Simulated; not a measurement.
Task: These are the eigenvalues of the occupied orbitals of an atom or ion with whole-number occupations (eV). Method: Dirac Kohn-Sham, BLYP, spin-unpolarised, spherical densities, finite nucleus; Fermi nuclear charge, rms radius of each element as measured or else 0.836 A^(1/3) + 0.57 fm; computed with a radial shooting solver on a logarithmic mesh with Libxc functionals.

1s1/2: -170168.2
2s1/2: -34545.79
2p1/2: -33606.59
2p3/2: -25214.78
3s1/2: -9794.562
3p1/2: -9343.564
3p3/2: -7333.187
3d3/2: -6626.639
3d5/2: -6263.651
4s1/2: -3348.119
4p1/2: -3131.678
4p3/2: -2563.145
4d3/2: -2224.750
4d5/2: -2127.887
4f5/2: -1685.221
4f7/2: -1656.887
5s1/2: -1438.834
5p1/2: -1342.182
5p3/2: -1166.800
5d3/2: -1020.110
5d5/2: -991.1275

Which element is it, and in what charge state? The configuration may be excited.

Result: Z = 107, bohrium, charge +31: Bh31+ in [Xe] 4f14 5d(3/2: 4, 5/2: 4). The list shows which subshells hold electrons but not how many an open one holds; the 1s level, -6253.6 hartree, gives Z - s = 111.8 by -(Z - s)^2/2, which with screening and relativity narrows Z to a few neighbours, and the depths of the outer levels then fix element, charge and occupations together.

Timing: the run behind this took 0.11 s of wall time on one thread (processor not recorded).
